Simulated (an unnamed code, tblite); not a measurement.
Cost and result up the ladder for MgMeEt (C₃H₈Mg) (12 atoms). Charge 0, multiplicity 1. Geometry: PBE-D4/def2-SVP.

```csv
atom,x (Å),y (Å),z (Å)
Mg1,0.590,0.664,0.115
C2,2.526,1.415,-0.267
H3,2.716,1.545,-1.355
H4,3.321,0.740,0.119
H5,2.688,2.407,0.208
C6,-1.356,-0.115,0.484
C7,-1.657,-1.497,-0.125
H8,-2.102,0.629,0.118
H9,-1.513,-0.147,1.588
H10,-2.688,-1.857,0.098
H11,-1.560,-1.500,-1.233
H12,-0.966,-2.283,0.251
```

The unnamed code on 4 threads of Intel Xeon on a shared host; xTB runs through tblite. Times are rough, summed over both states, and most runs start from the orbitals of an earlier one. PBE0-D4/def2-TZVP serves as the yardstick here, not as an exact answer. The other state is a doublet.

The xTB rows come from tblite.

Raw xTB energies of ions are shifted by several eV.

```
              level  functions  wall time  vertical IE (eV)  difference from PBE0-D4/def2-TZVP (eV)
           GFN2-xTB         29          -             11.48                                    3.46
           GFN1-xTB         32          -             13.16                                    5.14
   PBE-D4/def2-TZVP        173      7.1 s              7.83                                   -0.19
  PBE0-D4/def2-TZVP        173      9.4 s              8.02                                    0.00
r2SCAN-D4/def2-TZVP        173       12 s              7.84                                   -0.18
```
